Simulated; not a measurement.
Species: Bk III. Configuration: [Rn] 5f9. Method: scalar-relativistic Kohn-Sham, PBE, spin-polarised, spherical densities, point nucleus; open shells are filled with parallel spins first (spin-orbit coupling, left out, can overturn this in heavy ions); computed with a radial shooting solver on a logarithmic mesh with Libxc functionals.

Normalised radial functions P(r) = r R(r), r in bohr:

```
   r/bohr * 6s down, o 6p up (the largest magnitude, 1.05, reaches the edge; | marks zero, & curves that meet)
  0.00193                             o  *
 0.002595                             o  *
 0.003489                             o   *
 0.004654                             |o  *
 0.006257                             |o *
 0.008412                             | o*
  0.01131                             |*o
  0.01508                            *|  o
  0.02028                          *  |   o
  0.02727                        *    |   o
  0.03666                        *    |   o
  0.04889                          *  |o
  0.06574                           o | *
  0.08838                       o     |      *
   0.1188                        o    |     *
   0.1585                           * o
   0.2131                   *         |      o
   0.2865                       *     |      o
   0.3821                          o  |       *
   0.5137                 o           |              *
   0.6907                     o       |*
   0.9286         *                   |        o
    1.239  *                          |                     o
    1.665         *                   |                      o
    2.239                    *        |              o
     3.01                           * |     o
    4.015                             * o
    5.397                             &
```

6s down: eigenvalue -67.031 eV, 5 radial nodes at r = 0.0139, 0.0580, 0.149, 0.327, 0.701 bohr, <r> = 1.33 bohr, 90 % of the charge inside 1.90 bohr. 6p up: eigenvalue -38.624 eV, 4 radial nodes at r = 0.0554, 0.157, 0.359, 0.803 bohr, <r> = 1.66 bohr, 90 % of the charge inside 2.40 bohr.

The run behind this took 0.42 s of wall time on one thread (processor not recorded).
